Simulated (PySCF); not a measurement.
**Correlation energy of Am⁵⁷⁺ (americium, charge +57)**

[Kr] 4d2, high-spin 3F determinant. Computed with PySCF 2.14 in an even-tempered Gaussian basis (18 s from 8.6 bohr⁻², ratio 2.5; 14 p from 11 bohr⁻², ratio 2.5; 8 d from 11 bohr⁻², ratio 2.5; 4 f from 45 bohr⁻², ratio 2.7; 3 g from 68 bohr⁻², ratio 2.7), with scalar relativity by spin-free X2C-1e. Frozen: [Ar] 3d10; 10 electrons correlated; the 36 highest virtual orbitals of each spin left out.

```
  level  correlation energy (mhartree)
   CCSD                        -301.79
    (T)                          -0.76
CCSD(T)                        -302.55
```

Diagnostics: T1 = 0.00036, D1 = 0.0008, largest double amplitude 0.017.

Spin-orbit coupling is strong in this species (close to jj coupling), so the high-spin LS determinant is a model state, not a physical level.

Cost of the coupled-cluster step: 110 s of wall time on 1 thread of Neoverse-V1 (shared host), for 10 correlated electrons.

At this charge the one-electron X2C treatment keeps the bare 1/r₁₂, with no two-electron picture change or Breit term. The effect here is smaller than on the frozen 1s shell; and a scalar Hamiltonian misses the large spin-orbit splitting of the p shells.

Spin-orbit coupling is strong in this species, so the high-spin LS determinant is a model state.
